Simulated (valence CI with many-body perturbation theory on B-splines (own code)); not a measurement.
# Level structure of At LXXII

Computed by configuration interaction combined with many-body perturbation theory (CI+MBPT): four valence electrons over a frozen Dirac-Fock core [Ne], radial functions for each j: 11 s, 11 p, 10 d, 8 f, 5 g, 2 h, with the one-electron correlation potential Σ1 (screened to all orders), the two-electron term Σ2, the three-electron term Σ3, Breit, model QED; selected single and double excitations, second order for the rest, scaled by the run's own slope (own B-spline code, finite nucleus).

No measured spectrum was set against this ion. As an estimate, large intervals hold to a few tenths of a per cent, small ones and those within an open d or f shell to about a per cent. Among the levels kept, up to 580 cm⁻¹ of a level comes from second order outside the variational space, and about a tenth of that is noise between levels of different J, which matters for small intervals.

Levels 136 to 164 of 164, with energies above the lowest level, (3s^2 3p1/2^2) J=0. "Leading %" is the weight of the configuration and term that name the level; weights of strongly mixed levels are sums over their largest components and can fall short, so below about 35 % the name and the second component can differ from the true leading terms, or belong to a minority configuration. In the jj column 3d3/2^4 stands for four electrons in 3d with j = 3/2.

```csv
No.,Configuration,Term,J,E (Ry),Leading %,Second component,Leading jj
136,3s.3p2.3d,3P,1,201.54,42,19 % 3s.3p2.3d 3S,3s 3p3/2^2 3d5/2 (97 %)
137,3s.3p2.3d,3D,3,201.60,42,21 % 3s.3p2.3d 1F,3s 3p3/2^2 3d5/2 (98 %)
138,3p2.3d2,3P,0,202.72,61,21 % 3p2.3d2 1S,3p1/2^2 3d5/2^2 (98 %)
139,3s.3p2.3d,3D,3,203.11,75,6 % 3s.3p2.3d 3F,3s 3p3/2^2 3d5/2 (99 %)
140,3s.3p2.3d,3P,2,203.21,31,30 % 3s.3p2.3d 3D,3s 3p3/2^2 3d5/2 (96 %)
141,3s.3p2.3d,3F,4,203.41,61,17 % 3s.3p2.3d 1G,3s 3p3/2^2 3d5/2 (99 %)
142,3s.3p2.3d,3D,3,204.33,51,18 % 3s.3p2.3d 1F,3s 3p3/2^2 3d5/2 (98 %)
143,3s.3p2.3d,1D,2,204.40,45,28 % 3s.3p2.3d 3D,3s 3p3/2^2 3d5/2 (98 %)
144,3p3.3d,3F°,2,204.92,40,18 % 3p3.3d 3D°,3p1/2 3p3/2^2 3d3/2 (85 %)
145,3p3.3d,5D°,1,205.35,40,40 % 3p3.3d 3D°,3p1/2 3p3/2^2 3d3/2 (92 %)
146,3s.3p2.3d,1P,1,205.54,36,29 % 3s.3p2.3d 3P,3s 3p3/2^2 3d5/2 (97 %)
147,3p3.3d,5D°,0,205.82,50,22 % 3p3.3d 1S°,3p1/2 3p3/2^2 3d3/2 (92 %)
148,3p3.3d,3F°,3,206.06,33,28 % 3p3.3d 3G°,3p1/2 3p3/2^2 3d3/2 (92 %)
149,3p3.3d,3G°,4,206.33,44,34 % 3p3.3d 1G°,3p1/2 3p3/2^2 3d3/2 (88 %)
150,3s.3p2.3d,1D,2,206.62,36,25 % 3s.3p2.3d 3P,3s 3p3/2^2 3d5/2 (97 %)
151,3p3.3d,5D°,2,207.57,21,13 % 3p3.3d 3F°,3p1/2 3p3/2^2 3d3/2 (74 %)
152,3s.3p.3d2,5D°,1,207.84,19,18 % 3p3.3d 3P°,3s 3p3/2 3d3/2^2 (53 %)
153,3p3.3d,3F°,2,208.14,46,13 % 3p3.3d 1D°,3p1/2 3p3/2^2 3d3/2 (72 %)
154,3p3.3d,3D°,3,208.22,17,15 % 3p3.3d 1F°,3p1/2 3p3/2^2 3d3/2 (67 %)
155,3s.3p.3d2,5D°,0,209.38,72,20 % 3s.3p.3d2 3P°,3s 3p3/2 3d3/2^2 (93 %)
156,3p3.3d,3S°,1,209.84,15,13 % 3p3.3d 3D°,3p1/2 3p3/2^2 3d3/2 (59 %)
157,3s.3p.3d2,5F°,3,209.93,20,15 % 3s.3p.3d2 5G°,3s 3p3/2 3d3/2^2 (80 %)
158,3s.3p.3d2,5F°,2,210.20,22,14 % 3s.3p.3d2 5D°,3s 3p3/2 3d3/2^2 (61 %)
159,3s.3p.3d2,3F°,4,210.35,27,22 % 3s.3p.3d2 3G°,3s 3p3/2 3d3/2^2 (87 %)
160,3p3.3d,3D°,1,210.55,23,20 % 3s.3p.3d2 5D°,3p1/2 3p3/2^2 3d3/2 (65 %)
161,3s.3p.3d2,3P°,2,212.30,30,19 % 3s.3p.3d2 5P°,3s 3p3/2 3d3/2^2 (81 %)
162,3s.3p.3d2,3D°,1,213.27,39,13 % 3s.3p.3d2 1P°,3s 3p3/2 3d3/2^2 (81 %)
163,3s.3p.3d2,3F°,2,213.50,44,14 % 3s.3p.3d2 1D°,3s 3p3/2 3d3/2^2 (87 %)
164,3s.3p.3d2,3G°,3,213.91,42,14 % 3s.3p.3d2 1F°,3s 3p3/2 3d3/2^2 (80 %)
```

Cost: the run behind this took 2.3 min on one thread of Intel Xeon Platinum 8259CL (Skylake/Cascade Lake). The host was shared with other jobs.
